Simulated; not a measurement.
Relaxation of Cu(PH3)(SMe) (CH₆CuPS) with RKS PBE0-D4/def2-SVP.

```sh
$ dft run in.yaml --threads 4 --pin off --events-out ev --progress --plain --max-ram 3916MiB
```

```yaml
crystal:
  periodic: [false, false, false]
  atoms:
    - {symbol: Cu, position_ang: [0.334920, -0.728840, 0.191020]}
    - {symbol: P, position_ang: [0.333360, -0.762190, 2.395610]}
    - {symbol: H, position_ang: [0.993470, 0.198920, 3.136060]}
    - {symbol: H, position_ang: [0.829510, -1.840180, 3.100330]}
    - {symbol: H, position_ang: [-0.851610, -0.675050, 3.101410]}
    - {symbol: S, position_ang: [0.323970, -0.736510, -2.009460]}
    - {symbol: C, position_ang: [-0.388380, 0.900560, -2.410150]}
    - {symbol: H, position_ang: [-1.388900, 0.983940, -1.992520]}
    - {symbol: H, position_ang: [-0.435930, 0.969670, -3.492890]}
    - {symbol: H, position_ang: [0.249590, 1.689670, -2.019420]}
basis:
  gaussian: {orbitals: def2-SVP}
hamiltonian: {xc: pbe0, dispersion: d4}
scf: {lower_state_search: "off"}
output: {orbitals: {seedname: orbitals}}
relax: {f_tol: 0.02, max_steps: 100}
```

Run time 7 s (4 threads of Arm Neoverse V2 on a shared host).

Positions (Å) and forces (eV/Å) at steps 1, 2, 3, 4, 5 of 5:

```xyz
10
step=1 energy=-65871.9722 eV
Cu    0.335   -0.729    0.191   -0.009    0.012   -0.436
P     0.333   -0.762    2.396   -0.026    0.040   -1.148
H     0.993    0.199    3.136    0.526    0.746    0.361
H     0.830   -1.840    3.100    0.398   -0.848    0.338
H    -0.852   -0.675    3.101   -0.901    0.062    0.333
S     0.324   -0.737   -2.009    0.080   -0.171    0.518
C    -0.388    0.901   -2.410    0.285   -0.647    0.408
H    -1.389    0.984   -1.993   -0.406    0.216    0.042
H    -0.436    0.970   -3.493   -0.070    0.145   -0.449
H     0.250    1.690   -2.019    0.123    0.444    0.035
10
step=2 energy=-65872.0633 eV
Cu    0.333   -0.730    0.195   -0.011    0.005   -0.180
P     0.328   -0.758    2.394    0.000    0.016   -0.489
H     1.021    0.240    3.105    0.123    0.179    0.151
H     0.849   -1.879    3.067    0.097   -0.209    0.138
H    -0.899   -0.669    3.078   -0.218    0.016    0.151
S     0.331   -0.753   -1.974   -0.013    0.044    0.212
C    -0.382    0.886   -2.384    0.119   -0.275    0.127
H    -1.399    0.999   -1.991   -0.110    0.051    0.017
H    -0.426    0.955   -3.477   -0.026    0.056   -0.144
H     0.242    1.707   -2.013    0.040    0.118    0.017
10
step=3 energy=-65872.0725 eV
Cu    0.328   -0.727    0.185   -0.007    0.002    0.021
P     0.326   -0.754    2.380   -0.003    0.006   -0.041
H     1.025    0.247    3.104    0.010    0.007    0.009
H     0.852   -1.884    3.058    0.006   -0.011    0.005
H    -0.904   -0.666    3.083   -0.011   -0.002    0.010
S     0.334   -0.759   -1.964   -0.020    0.055   -0.012
C    -0.378    0.878   -2.376    0.025   -0.060    0.009
H    -1.402    0.999   -1.990    0.003    0.000   -0.002
H    -0.422    0.956   -3.473   -0.002    0.005    0.002
H     0.241    1.709   -2.006   -0.002   -0.001   -0.001
10
step=4 energy=-65872.0727 eV
Cu    0.325   -0.725    0.187   -0.006    0.004    0.012
P     0.325   -0.753    2.380   -0.001    0.000   -0.002
H     1.027    0.246    3.105   -0.002   -0.004   -0.002
H     0.853   -1.885    3.055   -0.001    0.002   -0.005
H    -0.904   -0.667    3.087    0.005    0.000    0.001
S     0.334   -0.757   -1.963   -0.008    0.024   -0.009
C    -0.377    0.877   -2.377    0.012   -0.029    0.007
H    -1.402    0.998   -1.994    0.001    0.001   -0.002
H    -0.420    0.956   -3.474    0.000    0.001    0.001
H     0.240    1.709   -2.006   -0.002    0.001   -0.002
10
step=5 energy=-65872.0729 eV
Cu    0.314   -0.715    0.192    0.000   -0.001   -0.002
P     0.322   -0.752    2.384   -0.001    0.001    0.001
H     1.030    0.241    3.111    0.000    0.000    0.000
H     0.856   -1.889    3.045    0.001   -0.002    0.001
H    -0.901   -0.671    3.101    0.000    0.000    0.002
S     0.336   -0.753   -1.958   -0.001    0.002    0.005
C    -0.376    0.876   -2.381    0.000    0.000   -0.002
H    -1.403    0.998   -2.002    0.000    0.000   -0.001
H    -0.415    0.951   -3.479    0.000    0.001   -0.002
H     0.238    1.712   -2.012   -0.001   -0.001   -0.001
```
